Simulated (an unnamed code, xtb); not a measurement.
One start relaxed at several levels (xtb for GFN2-xTB, else the unnamed code in def2-TZVP; the unnamed code runs restricted): AlBCl4, start arrangement: three ligands on one centre, atom Al1.

```xyz
6

Al    -0.1270    -0.4978    -0.1330
B      0.5065     0.8451     1.2805
Cl    -0.4733     0.5442    -2.0739
Cl    -2.0307    -1.4556     0.5240
Cl     1.4159    -2.0809    -0.4266
Cl     0.7085     2.6448     0.8290
```
Charge 0, spin multiplicity 1.

Bonds are judged by distance (1.2 times the sum of covalent radii, 1.32 for bridging hydrogen, 1.5 where pieces are held stiffly; atoms across a flat four-ring of two O, N, S or halogen bridges, and doubly bridged s-block atoms, are not joined).

```
level                                                      first stationary point  lowering from it (kcal/mol)                                                                                                            final structure  point group  Al–B bonds (Å)  Al–Cl bonds (Å)  B–Cl bonds (Å)  lowest mode (cm⁻¹)  rough cost (core-s, shared machine)
-----------  --------------------------------------------------------------------  ---------------------------  -------------------------------------------------------------------------------------------------------------------------  -----------  --------------  ---------------  --------------  ------------------  -----------------------------------
GFN2-xTB                                                                  minimum                          0.0  three-dimensional, 6 bonds (1 Al with 4 neighbours, 1 B with 3 neighbours, 3 Cl with 1 neighbour, 1 Cl with 2 neighbours)           Cs           2.073   2.031 to 2.384  1.675 to 1.827                  38                                    -
PBE0-D3(BJ)  very flat minimum (lowest mode 8 cm⁻¹; its symmetry is not resolved)                          0.0  three-dimensional, 5 bonds (1 Al with 3 neighbours, 1 B with 3 neighbours, 4 Cl with 1 neighbour) Cl[B](Cl)[Al]([Cl])[Cl]          C2v           2.112            2.087           1.745                   8                                  400
```
